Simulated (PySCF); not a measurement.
Geometries of 5 isomers of C2H5NOSi, from PBE0-D3(BJ)/def2-SVP geometry optimisation, gas phase (PySCF). One conformer each, no zero-point energy, no frequencies.

**Question.** Which isomer lies lowest at this level?
A.
```xyz
10
angstrom
C     -1.460   -0.453    0.029
Si     0.211    0.233    0.432
O      0.407    1.656   -0.394
C      1.507   -0.985   -0.153
N      2.312   -1.732   -0.525
H     -2.249    0.242    0.354
H     -1.615   -1.418    0.534
H     -1.553   -0.606   -1.057
H      0.464    0.392    1.891
H      1.248    2.115   -0.313
```
B.
```xyz
10
angstrom
N      3.324   -0.329   -0.368
C      2.193   -0.459   -0.165
C      0.761   -0.644    0.092
O      0.142    0.586    0.291
Si    -1.496    0.785    0.578
H      0.336   -1.192   -0.772
H      0.666   -1.309    0.973
H     -2.285    0.218   -0.558
H     -1.709    2.248    0.703
H     -1.887    0.075    1.835
```
C.
```xyz
10
angstrom
Si     1.929    0.143    0.171
O      0.438    0.208    1.020
C     -0.695   -0.042    0.412
N     -1.151   -0.380   -0.702
C     -2.121   -0.119    0.475
H      1.872    1.085   -0.979
H      2.931    0.570    1.178
H      2.172   -1.251   -0.286
H     -2.624   -0.996    0.906
H     -2.742    0.786    0.412
```
D.
```xyz
10
angstrom
C      2.333    0.810   -0.604
C      1.220    0.521   -0.204
Si    -0.476    0.138    0.409
N     -0.946   -1.427   -0.083
O     -1.467    1.328   -0.206
H      3.319    1.053   -0.957
H     -0.492    0.137    1.896
H     -0.981   -1.692   -1.060
H     -1.580   -1.975    0.484
H     -1.039    2.164   -0.411
```
E.
```xyz
10
angstrom
C     -1.048   -0.933    0.109
O     -0.261   -0.083   -0.688
Si     1.035    0.781   -0.151
C      2.310   -0.411    0.511
N      3.070   -1.186    0.920
H     -1.509   -0.391    0.954
H     -1.853   -1.345   -0.516
H     -0.457   -1.774    0.513
H      0.692    1.693    0.976
H      1.627    1.498   -1.303
```

**Answer.** A. That is `C[Si@H](O)C#N`, 21.9 kcal/mol below the next.

```json
{"SMILES": "C[Si@H](O)C#N", "atoms numbered as above": "[CH3:1][Si@H:2]([OH:3])[C:4]#[N:5]", "E (Eh)": "-498.12784", "relative (kcal/mol)": "0.0", "relative (kJ/mol)": "0.0", "dipole (D)": "3.11"}
{"SMILES": "C#C[Si@H](N)O", "atoms numbered as above": "[CH:1]#[C:2][Si@H:3]([NH2:4])[OH:5]", "E (Eh)": "-498.09300", "relative (kcal/mol)": "21.9", "relative (kJ/mol)": "91.5", "dipole (D)": "0.90"}
{"SMILES": "CO[SiH2]C#N", "atoms numbered as above": "[CH3:1][O:2][SiH2:3][C:4]#[N:5]", "E (Eh)": "-498.09094", "relative (kcal/mol)": "23.2", "relative (kJ/mol)": "96.9", "dipole (D)": "3.04"}
{"SMILES": "N#CCO[SiH3]", "atoms numbered as above": "[N:1]#[C:2][CH2:3][O:4][SiH3:5]", "E (Eh)": "-498.06990", "relative (kcal/mol)": "36.4", "relative (kJ/mol)": "152.1", "dipole (D)": "4.16"}
{"SMILES": "[SiH3]OC1=NC1", "atoms numbered as above": "[SiH3:1][O:2][C:3]1=[N:4][CH2:5]1", "E (Eh)": "-498.03457", "relative (kcal/mol)": "58.5", "relative (kJ/mol)": "244.9", "dipole (D)": "1.95"}
```

As drawn, the lowest has a C≡N group, an O–H bond and an Si–C bond, which the highest lacks; the highest has a three-membered ring and a C=N bond, which the lowest lacks.

Run times: 5 timed runs behind this (PBE0-D3(BJ)/def2-SVP geometry optimisation; inputs of 10 atoms) took 17 to 70 s of wall time each (median 30 s), on one thread of Arm Neoverse V1 or Arm Neoverse V2 (where recorded). Some hosts were shared with other jobs, which can slow a run.
